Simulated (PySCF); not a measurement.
Spectrum to structure. Computed with PySCF, TDDFT CAM-B3LYP/def2-SVPD, vertical, gas phase, core orbitals frozen in the response. Geometries: GFN2-xTB, one conformer each.

| state | E (eV) | f | main configurations (H = HOMO, L = LUMO) |
| --- | --- | --- | --- |
| S1 | 4.77 | 0.0000 | H-1→L (94%) |
| S2 | 5.23 | 0.448 | H→L (96%) |
| S3 | 6.16 | 0.0051 | H→L+1 (89%) |
| S4 | 6.39 | 0.376 | H-2→L (95%) |
| S5 | 6.96 | 0.109 | H→L+2 (91%) |
| S6 | 7.01 | 0.035 | H→L+4 (83%) |
| S7 | 7.43 | 0.0000 | H→L+3 (47%), H→L+5 (44%) |
| S8 | 7.67 | 0.0012 | H-5→L (48%), H-1→L+2 (26%), H-4→L (10%) |

Orbital energies (eV): HOMO-3 -11.30, HOMO-2 -9.64, HOMO-1 -9.27, HOMO -8.08, LUMO -0.43, LUMO+1 1.14, LUMO+2 1.72.

Task: Which candidate is it? All have the formula C5H7NO.
A. `CCc1ncco1`
B. `C=CNC(=O)C=C`
C. `[H]/N=C\CC(=O)C=C`
D. `C1C[C@@H](NC=O)C=1`

Result: B. Its S1 lies at 4.77 eV; the nearest of the others has S1 at 3.75 eV. S1 is HOMO-1→LUMO (94%). Löwdin shares by element: HOMO carbon 51% or more, nitrogen 25%, oxygen 9% (atoms not listed hold the other 16%); LUMO carbon 60% or more, oxygen 11% (atoms not listed hold the other 29%). At the same level the other candidates give, for their lowest levels:
- `O=CN[C@H]1C=CC1`: 5.78 eV (f 0.002); 6.49 eV (f 0.042); 6.91 eV (f 0.054); 7.10 eV (f 0.037); 7.28 eV (f 0.236); T1 4.35 eV; HOMO -8.68, LUMO 0.94 eV
- `[H]/N=C\CC(=O)C=C`: 3.75 eV (f 0.003); 4.97 eV (f 0.005); 5.96 eV (f 0.276); 6.09 eV (f 0.018); 7.01 eV (f 0.010); T1 3.28 eV; HOMO -8.93, LUMO -1.04 eV
- `CCc1ncco1`: 6.33 eV (f 0.247); 6.61 eV (f 0.003); 6.78 eV (f 0.017); 7.40 eV (f 0.044); 7.52 eV (f 0.012); T1 4.19 eV; HOMO -8.27, LUMO 1.05 eV

Shape of the structure used: `[CH2:1]=[CH:2][NH:3][C:4](=[O:5])[CH:6]=[CH2:7]`: C1–C2–N3–C4 180°, C2–N3–C4–O5 0°, N3–C4–C6–C7 180°.
Triplets come from the Tamm–Dancoff approximation.

Cost: 4 timed runs behind this (TDDFT CAM-B3LYP/def2-SVPD; inputs of 14 atoms) took 28 to 82 s of wall time each, on one thread of Arm Neoverse V1 or Intel Xeon at 2.5 GHz (where recorded). Some hosts were shared with other jobs, which can slow a run.
